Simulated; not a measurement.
Polarisability of the plutonium ion Pu+, [Rn] 5f6 7s1, at imaginary frequency. Method: scalar-relativistic Kohn-Sham, LDA (Slater exchange, VWN5 correlation), spin-polarised, spherical densities, finite nucleus; open shells are filled with parallel spins first (spin-orbit coupling, left out, can overturn this in heavy ions); Fermi nuclear charge, rms radius 5.8948 fm; computed with a radial shooting solver on a logarithmic mesh with Libxc functionals. Response by self-consistent Sternheimer equations with the Hartree and adiabatic LDA kernel, the relativistic mass of each level held fixed and spin-orbit coupling left out.

| w (hartree) | alpha1(iw) (bohr^3) |
|---|---|
| 0.00266 | 60.33 |
| 0.0143 | 59.89 |
| 0.0360 | 57.57 |
| 0.0697 | 51.45 |
| 0.118 | 41.32 |
| 0.186 | 30.07 |
| 0.280 | 20.95 |
| 0.413 | 14.72 |
| 0.605 | 10.50 |
| 0.892 | 7.352 |
| 1.35 | 4.804 |
| 2.12 | 2.795 |
| 3.59 | 1.376 |
| 6.94 | 0.5131 |
| 17.5 | 0.1145 |

Static values: alpha1 = 60.35 bohr^3 (8.942 angstrom^3; uncoupled 123.8).

Run time: the run behind this took 2.6 s on one thread (processor not recorded).
